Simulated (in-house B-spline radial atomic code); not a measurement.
PBE0 excitations of No²⁺

Method: PBE0. Computed with a B-spline radial code for spherical atoms: linear response of the closed shell [Rn] 5f14 with the functional's adiabatic kernel; scalar-relativistic (spin-free one-electron X2C), finite nucleus, no spin-orbit coupling, no double excitations, S, P, D and F terms only; shells from n = 4 respond. Only terms of natural parity with L up to 3 were computed.

Spin-orbit coupling is strong here, so these LS terms don't match observed levels.

Command:
```bash
python run_td.py task.json out
```
Settings (radii: box in bohr, nucleus in fm):
```
Z                        102
electrons                100
configuration            [Rn] 5f14
hamiltonian              x2c
method                   pbe0
box_radius               29.48
rms_radius               5.89892
intervals                72
```

Time taken, with all properties: 16 s on 1 thread of Arm Neoverse N1, with other jobs on the host.

The lowest states, in the order of their Tamm-Dancoff energies; the method's threshold (minus the highest occupied level) is 22.972 eV. Labels give the largest channel, * marks a mixed state, and oscillator strengths are full-response dipole values. Semilocal kernels can invert the small singlet-triplet splittings of Rydberg terms. Energies in eV:

```
     state  full response  Tamm-Dancoff  oscillator strength
5f → 7s 3F          5.510         5.520                    -
5f → 7s 1F          5.665         5.669                    -
5f → 6d 3P          7.584         7.672                    -
5f → 6d 3F          8.140         8.177                    -
5f → 6d 1F          8.655         8.664                    -
5f → 6d 1P          9.610        10.009                0.283
5f → 7p 3D         11.492        11.498                    -
5f → 7p 1D         11.711        11.723                    -
5f → 8s 3F         15.727        15.729                    -
5f → 8s 1F              ?             ?                    -
5f → 7d 3P         16.863        16.873                    -
5f → 7d 3F              ?             ?                    -
5f → 7d 1F         17.047        17.049                    -
5f → 7d 1P         17.157        17.207              0.00333
5f → 8p 3D         17.543        17.544                    -
5f → 8p 1D         17.602        17.605                    -
5f → 6f 3S         18.065        18.069                    -
5f → 6f 3D         18.179        18.180                    -
5f → 6f 1D         18.224        18.227                    -
5f → 6f 1S         18.429        18.474                    -
```

Where does 5f → 8s 1F lie?

At 15.763 eV in full response, 15.763 eV in Tamm-Dancoff.

Where does 5f → 7d 3F lie?

At 16.966 eV in full response, 16.971 eV in Tamm-Dancoff.

How large is the singlet-triplet splitting of 5f → 7s (F terms) in Tamm-Dancoff?

0.148 eV, from the unrounded values.

What polarisabilities and dispersion coefficient does the method give?

Dipole 8.461 bohr³, quadrupole 20.53 bohr⁵, C6 59.99 hartree·bohr⁶ for two such species.
